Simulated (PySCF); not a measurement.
Structure problem from calculated spectra and properties.

Formula: C3H5F3O.

- Rotational structure: rotational constants A, B, C: 3.545, 2.429, 1.988 GHz [PBE0-D3(BJ)/def2-SVP]
- Polarisability: 45.2 au [CAM-B3LYP/def2-SVPD]
- 13C NMR: chemical shifts (computed TMS as zero) by class: 133.7 (1 C), 72.2 (1 C), 16.1 (1 C) ppm [GIAO KT3/pcSseg-2]
- 1H NMR: chemical shifts (computed TMS as zero) by class: 4.08 (1 H), 1.26 (1 H), 1.26 (3 H) ppm [GIAO KT3/pcSseg-2]
- Dipole: 1.69 D [CAM-B3LYP/def2-SVPD]
- Triplet: lowest triplet excitation (Tamm–Dancoff): 7.40 eV [TDA CAM-B3LYP/def2-SVPD]
- XPS: C1s 291.3, C1s 293.3, C1s 298.2, O1s 539.5, F1s 694.2 (×3) eV [ΔSCF SCAN, pcX-2 on the ionised atom, pcseg-1 elsewhere, spin-free X2C]

Electronic properties: PySCF, gas phase, density fitting. Levels stand in brackets. One conformer (not necessarily the lowest) at the PBE0-D3(BJ)/def2-SVP geometry, without solvent, vibrations or thermal averaging. Each NMR value is the plain mean over a class of atoms that symmetry, rotation or inversion makes alike.

Problem. What is the compound? Reason from the data.

Solution. Numbering: `[CH3:1][C@H:2]([OH:3])[C:4]([F:5])([F:6])[F:7]`. Its formula, C3H5F3O, gives 0 degrees of unsaturation, so no ring and no π bond. 3 carbons fall into 3 classes; from least to most shielded: CF3 carbon [C4] (133.7 ppm), carbinol carbon (C–OH) [C2] (72.2 ppm), methyl carbon [C1] (16.1 ppm). Hydrogen classes from least to most shielded: 1 H on a carbinol carbon (C–OH), C2 (4.08 ppm), 1 H on an alcohol oxygen, O3 (1.26 ppm), 3 H on a methyl carbon, C1 (1.26 ppm). The core levels belong to: C1s 291.3 eV, methyl carbon [C1]; C1s 293.3 eV, carbinol carbon (C–OH) [C2]; C1s 298.2 eV, CF3 carbon [C4]; O1s 539.5 eV, alcohol oxygen [O3]; F1s 694.2 eV, fluorine of a CF3 group [F5/F6/F7]. One atom of each topological class was ionised and stands for its class. The optimised geometry has point group C1 and is an asymmetric top. Structure: CF3CH(OH)CH3, `C[C@H](O)C(F)(F)F`. Computed isomers that give other values at the same levels: `OCCC(F)(F)F` (core binding energies: C1s 291.8, C1s 292.9, C1s 298.4, O1s 539.4, F1s 694.0 (×3) eV); `COCC(F)(F)F` (rotational constant A: 4.604 GHz; this holds for the one conformer computed); `CCOC(F)(F)F` (core binding energies: C1s 291.4, C1s 293.1, C1s 299.7, O1s 540.1, F1s 694.1 (×3) eV). The assignments are read from this structure; whether some other isomer fits the data as well wasn't checked. The mirror image fits equally.

Shape of the structure used: `[CH3:1][C@H:2]([OH:3])[C:4]([F:5])([F:6])[F:7]`: C1–C2–C4–F5 -67°, H–O3–C2–C1 179°.

Cost: 7 timed runs behind this (inputs of 12 atoms) took 26 to 48 s of wall time each (median 36 s), on one thread of Intel Xeon Platinum 8488C (where recorded). For example: PBE0-D3(BJ)/def2-SVP geometry optimisation (2 runs), 26 to 40 s each; TDDFT CAM-B3LYP/def2-SVPD, 47 s; KT3/pcSseg-2 NMR shielding, 48 s. This isn't a like-for-like benchmark. Some hosts were shared with other jobs, which can slow a run.
